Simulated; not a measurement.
Reactions of `[Cl][In]([Cl])[Cl]`.

Gas-phase electronic energies from the program, PBE0-D4/def2-TZVP geometries. CCSD(T)/CBS adds triple-zeta CCSD(T) − MP2 to the extrapolated MP2 energy (def2 sets, frozen cores). This one scheme is used for every species. DFT in def2-TZVPP. B3LYP here is the variant with VWN-RPA as its local correlation; programs differ in this. Elements past krypton have def2 core potentials. For Ge, In, Mo, Se outer-core shells are correlated without core-valence functions, which leaves a few kJ/mol of doubt a bond. Scalar relativity is left out up to krypton. Each species was taken in one conformer, which may not be the lowest.

| reaction | ωB97M-V (kJ/mol) | B3LYP-D4 (kJ/mol) | CCSD(T)/CBS(def2) (kJ/mol) |
| --- | --- | --- | --- |
| `[Cl][In]([Cl])[Cl]` + `O[SiH](F)[SiH2][SiH3]` → `[SiH3][In]([Cl])[Cl]` + `O[SiH](F)[SiH2]Cl` | -34 | -32 | -29 |
| `[Cl][In]([Cl])[Cl]` + `C=C[CH2][GeH3]` → `[Cl][In]([Cl])[GeH3]` + `C=CCCl` | 79 | 73 | 82 |
| `[Cl][In]([Cl])[Cl]` + `[O]=[Mo]([F])([F])=[S]` → `[F][In]([Cl])[Cl]` + `[O]=[Mo]([F])(=[S])[Cl]` | 55 | 50 | 42 |
| `[Cl][In]([Cl])[Cl]` + `C[SiH](F)[SeH]` → `[Cl][InH][Cl]` + `C[Si](F)(Cl)[SeH]` | -13 | -9 | -6 |
| `[Cl][In]([Cl])[Cl]` + `C#CC[SiH3]` → `[SiH3][In]([Cl])[Cl]` + `C#CCCl` | 129 | 121 | 129 |
| `[Cl][In]([Cl])[Cl]` + `N#C[SiH2]C#N` → `N#[C][In]([Cl])[Cl]` + `N#C[SiH2]Cl` | 16 | 24 | 18 |
| `[Cl][In]([Cl])[Cl]` + H₂ → `[Cl][InH][Cl]` + HCl | 75 | 78 | 81 |
| `[Cl][In]([Cl])[Cl]` + `CB(C)[SeH]` → `[Cl][In]([Cl])[SeH]` + `CB(C)Cl` | -28 | -28 | -24 |
| `[Cl][In]([Cl])[Cl]` + `O[SiH](O)S[SiH](O)O` → `[OH][In]([Cl])[Cl]` + `O[SiH](O)S[SiH](O)Cl` | 96 | 95 | 91 |
| `[Cl][In]([Cl])[Cl]` + `O[SiH3]` → `[SiH3][O][In]([Cl])[Cl]` + HCl | 73 | 72 | 65 |

Largest T1 diagnostic: 0.025, for `[O]=[Mo]([F])([F])=[S]`.

Wall times of runs on species here (2 to 13 atoms): PBE0-D4/def2-TZVPP single point (28 runs), 0.05 to 13 s each on 2 to 4 threads, plus one NVIDIA H100 GPU for 2 of the runs; PBE0-D4/def2-TZVP vibrational analysis (26 runs), 0.15 s to 5.4 min each on 2 to 4 threads. They ran on various AMD EPYC, Arm Neoverse and Intel Xeon processors (where recorded). Some hosts and some GPUs were shared with other jobs. The program was a development build.
